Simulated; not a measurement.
Ionisation ladder of platinum, from Pt50+ to Pt77+ (ions without a valid solution omitted). Each ion is in the ground configuration listed by NIST, and IE = E(next ion) - E(this ion), with E = 0 for the bare nucleus. Calculated with a radial shooting solver on a logarithmic mesh with Libxc functionals: scalar-relativistic Kohn-Sham, SCAN, spin-polarised, spherical densities, finite nucleus; open shells are filled with parallel spins first (spin-orbit coupling, left out, can overturn this in heavy ions); meta-GGA in the generalised Kohn-Sham scheme; Fermi nuclear charge, rms radius 5.427 fm.

species,configuration,"IE, Delta-SCF (eV)",-e(HOMO) (eV),HOMO,<r> HOMO (bohr),"IE, NIST (eV)",kind,error (eV)
Pt50+,[Ar] 3d10,4750.8,4686.6,3d,0.165,4715,exp.,+35.8
Pt51+,[Ar] 3d9,4885.1,4820.5,3d down,0.164,4839,theory,+46.1
Pt52+,[Ar] 3d8,5019.9,4955.1,3d down,0.163,4980,theory,+39.9
Pt53+,[Ar] 3d7,5154.9,5090.0,3d down,0.162,5128,theory,+26.9
Pt54+,[Ar] 3d6,5290.1,5225.1,3d down,0.160,5270,theory,+20.1
Pt55+,[Ar] 3d5,5478.9,5410.7,3d up,0.159,5410,theory,+68.9
Pt56+,[Ar] 3d4,5621.2,5552.7,3d up,0.158,5654,theory,-32.8
Pt57+,[Ar] 3d3,5763.9,5695.2,3d up,0.157,5800,theory,-36.1
Pt58+,[Ar] 3d2,5906.9,5838.1,3d up,0.156,5959,theory,-52.1
Pt59+,[Ar] 3d1,6049.8,5981.1,3d up,0.155,6106,theory,-56.2
Pt60+,[Ar],6658.5,6599.8,3p,0.173,6517,theory,+141.5
Pt61+,[Ne] 3s2 3p5,6783.4,6725.3,3p down,0.173,6646,theory,+137.4
Pt64+,[Ne] 3s2 3p2,7207.9,7148.1,3p up,0.170,7512,theory,-304.1
Pt65+,[Ne] 3s2 3p1,7332.6,7274.2,3p up,0.170,7660,theory,-327.4
Pt68+,[Ne],18082.6,17918.9,2p,0.0640,17540,theory,+542.6
Pt69+,[He] 2s2 2p5,18423.8,18262.4,2p down,0.0636,17890,theory,+533.8
Pt70+,[He] 2s2 2p4,18753.9,18598.2,2p down,0.0633,18280,theory,+473.9
Pt71+,[He] 2s2 2p3,19244.6,19074.4,2p up,0.0628,18630,theory,+614.6
Pt74+,[He] 2s2,21891,21777,2s,0.0695,21840,theory,+51.1
Pt75+,[He] 2s1,22249,22132,2s up,0.0692,22205.7,theory,+43.6
Pt76+,[He],89302,88804,1s,0.0171,88955.1,theory,+347.1
Pt77+,1s1,90824,90321,1s up,0.0170,90659.8,theory,+163.7

Reference values: NIST Atomic Spectra Database (exp. = measured, semi-emp. = semi-empirical, theory = theoretical value adopted there). The ionisation energy per charge of the ion left behind rises most, in proportion, at Pt76+ ([He]), from 292.75 to 1159.8 eV. Open shells are spherical and high-spin; term and fine-structure splittings are not resolved. Spin-orbit splitting is averaged out at the scalar-relativistic level.

Time and hardware: 25 timed runs behind this took 0.07 to 0.31 s of wall time each (median 0.12 s), on one thread (processor not recorded).
